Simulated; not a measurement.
Neutral copernicium, 112 electrons, occupied as [Rn] 5f14 6d8 7s2 7p2 (a chosen configuration; the ground configuration is not known).

All-electron calculation, scalar-relativistic Kohn-Sham, LDA (Slater exchange, Perdew-Wang correlation), spin-polarised, spherical densities, finite nucleus; open shells are filled with parallel spins first (spin-orbit coupling, left out, can overturn this in heavy ions); Fermi nuclear charge, rms radius 6.07 fm (estimated from 0.836 A^(1/3) + 0.57 fm). Program: a radial shooting solver on a logarithmic mesh with Libxc functionals.

Energy parts (hartree):
part                        energy
total                  -46886.2657
kinetic                 62010.8109
electron-nucleus      -124920.2536
Hartree                 16683.6084
exchange-correlation     -660.4315

Orbitals (lengths in bohr, moments of r in powers of bohr; <r^-3> diverges for s and p1/2; r(max) is where P^2 peaks; r(90%) holds 90 % of the orbital's charge):
\begin{tabular}{lrrrrrr}
orbital & occ. & eigenvalue (hartree) & r(90%) & <r^-3> & r(max) & <r> \\ \hline
1s up & 1 & -7056.495 & 0.0187 & - & 0.005277 & 0.009816 \\
1s down & 1 & -7056.494 & 0.0187 & - & 0.005277 & 0.009816 \\
2s up & 1 & -1436.526 & 0.0653 & - & 0.03432 & 0.04122 \\
2s down & 1 & -1436.523 & 0.0653 & - & 0.03432 & 0.04122 \\
2p up & 3 & -1080.107 & 0.0685 & 116000 & 0.03186 & 0.04157 \\
2p down & 3 & -1080.104 & 0.0685 & 116000 & 0.03186 & 0.04157 \\
3s up & 1 & -384.9680 & 0.159 & - & 0.09941 & 0.1076 \\
3s down & 1 & -384.9662 & 0.159 & - & 0.09941 & 0.1076 \\
3p up & 3 & -289.8905 & 0.176 & 30530 & 0.1080 & 0.1173 \\
3p down & 3 & -289.8887 & 0.176 & 30530 & 0.1080 & 0.1173 \\
3d up & 5 & -232.0223 & 0.167 & 2681 & 0.08950 & 0.1083 \\
3d down & 5 & -232.0198 & 0.167 & 2681 & 0.08950 & 0.1083 \\
4s up & 1 & -109.9093 & 0.328 & - & 0.2204 & 0.2296 \\
4s down & 1 & -109.9064 & 0.328 & - & 0.2204 & 0.2296 \\
4p up & 3 & -79.14302 & 0.371 & 8861 & 0.2469 & 0.2579 \\
4p down & 3 & -79.14016 & 0.371 & 8861 & 0.2469 & 0.2579 \\
4d up & 5 & -57.14248 & 0.392 & 733.5 & 0.2497 & 0.2664 \\
4d down & 5 & -57.13926 & 0.392 & 733.6 & 0.2497 & 0.2664 \\
4f up & 7 & -36.69714 & 0.384 & 172.2 & 0.2102 & 0.2528 \\
4f down & 7 & -36.69407 & 0.384 & 172.2 & 0.2102 & 0.2528 \\
5s up & 1 & -28.58577 & 0.637 & - & 0.4389 & 0.4528 \\
5s down & 1 & -28.57973 & 0.637 & - & 0.4389 & 0.4528 \\
5p up & 3 & -18.31735 & 0.742 & 2542 & 0.5032 & 0.5245 \\
5p down & 3 & -18.31148 & 0.742 & 2542 & 0.5033 & 0.5245 \\
5d up & 5 & -10.30979 & 0.853 & 185.4 & 0.5538 & 0.5922 \\
5d down & 5 & -10.30315 & 0.852 & 185.4 & 0.5538 & 0.5921 \\
5f up & 7 & -2.99716 & 1.07 & 31.45 & 0.6130 & 0.7094 \\
5f down & 7 & -2.98598 & 1.07 & 31.54 & 0.6128 & 0.7082 \\
6s up & 1 & -5.33026 & 1.30 & - & 0.8713 & 0.9261 \\
6s down & 1 & -5.30793 & 1.30 & - & 0.8705 & 0.9246 \\
6p up & 3 & -2.57846 & 1.65 & 509.7 & 1.059 & 1.159 \\
6p down & 3 & -2.54262 & 1.65 & 513.8 & 1.057 & 1.156 \\
6d up & 5 & -0.57325 & 2.46 & 22.00 & 1.368 & 1.646 \\
6d down & 3 & -0.52636 & 2.46 & 22.22 & 1.364 & 1.642 \\
7s up & 1 & -0.54441 & 3.31 & - & 1.992 & 2.287 \\
7s down & 1 & -0.49538 & 3.32 & - & 1.989 & 2.290 \\
7p up & 2 & -0.13899 & 5.44 & 38.13 & 2.936 & 3.610 \\
7p down & 0 & -0.09743 & 5.86 & 34.55 & 2.972 & 3.804 \\
\end{tabular}

The highest occupied level is 7p up at -3.782 eV. Spin moment in Bohr magnetons: 4. The electron density at the nucleus is 4.034e+07 e/bohr^3 (large components only). Summed over all electrons, <r^2> = 94.76 bohr^2, which gives a Langevin (diamagnetic) susceptibility term of -75.1 x 10^-6 cm^3/mol. The spin density at the nucleus is -72.60 e/bohr^3 (1s -2.81, 2s -5.26, 3s 2.23, 4s 2.43, 5s -0.81, 6s -73.01, 7s 4.63).

Cost: the calculation behind this took 0.49 s (wall time) on one thread (processor not recorded).
